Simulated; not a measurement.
Fr LII, 36 electrons, occupied as [Kr].

Calculated with a radial shooting solver on a logarithmic mesh with Libxc functionals: Dirac Kohn-Sham, BLYP, spin-unpolarised, spherical densities, finite nucleus; Fermi nuclear charge, rms radius 5.6951 fm.

Energy parts (Ry):
part                        energy
total                  -44811.8327
kinetic                 54062.2309
electron-nucleus      -106805.8010
Hartree                  8582.7456
exchange-correlation     -651.0083

Orbitals (lengths in bohr, moments of r in powers of bohr; <r^-3> diverges for s and p1/2; r(90%) holds 90 % of the orbital's charge):
| orbital | occ. | eigenvalue (Ry) | <r^4> | <r^-3> | <r> | r(90%) | small-component weight |
|---|---|---|---|---|---|---|---|
| 1s1/2 | 2 | -7630.845 | 2.628e-07 | - | 0.01481 | 0.0273 | 1.12e-01 |
| 2s1/2 | 2 | -1557.231 | 0.00003644 | - | 0.06143 | 0.0968 | 2.61e-02 |
| 2p1/2 | 2 | -1507.604 | 0.00002114 | - | 0.05006 | 0.0842 | 2.62e-02 |
| 2p3/2 | 4 | -1293.440 | 0.00003663 | 28940 | 0.05958 | 0.0968 | 2.27e-02 |
| 3s1/2 | 2 | -526.0001 | 0.001228 | - | 0.1577 | 0.232 | 9.14e-03 |
| 3p1/2 | 2 | -503.9375 | 0.001043 | - | 0.1484 | 0.224 | 9.08e-03 |
| 3p3/2 | 4 | -453.6956 | 0.001528 | 7280 | 0.1647 | 0.246 | 8.08e-03 |
| 3d3/2 | 4 | -418.7418 | 0.0009603 | 1289 | 0.1421 | 0.220 | 7.92e-03 |
| 3d5/2 | 6 | -408.1450 | 0.001073 | 1025 | 0.1470 | 0.226 | 7.67e-03 |
| 4s1/2 | 2 | -248.3658 | 0.01775 | - | 0.3166 | 0.449 | 4.03e-03 |
| 4p1/2 | 2 | -238.6208 | 0.01724 | - | 0.3117 | 0.447 | 3.96e-03 |
| 4p3/2 | 4 | -221.9555 | 0.02283 | 2498 | 0.3354 | 0.479 | 3.64e-03 |
| 4d3/2 | 0 | -206.8914 | 0.02050 | 439.4 | 0.3217 | 0.468 | 3.49e-03 |
| 4d5/2 | 0 | -203.3730 | 0.02207 | 345.2 | 0.3282 | 0.477 | 3.41e-03 |
| 5s1/2 | 0 | -144.3745 | 0.1441 | - | 0.5413 | 0.752 | 2.18e-03 |

The highest occupied level is 4p3/2 at -3019.9 eV. For comparison, the ionisation energy in NIST's Atomic Spectra Database is 3049 eV (theoretical). In exact Kohn-Sham theory the highest level is minus the ionisation energy, but local and semilocal functionals leave it too shallow, through self-interaction and a potential that decays too fast; potentials with the right tail come closer. Summed over all electrons, <r^2> = 1.470 bohr^2, which gives a Langevin (diamagnetic) susceptibility term of -1.16 x 10^-6 cm^3/mol.

The run behind this needed 0.13 s of wall time on one thread (processor not recorded).
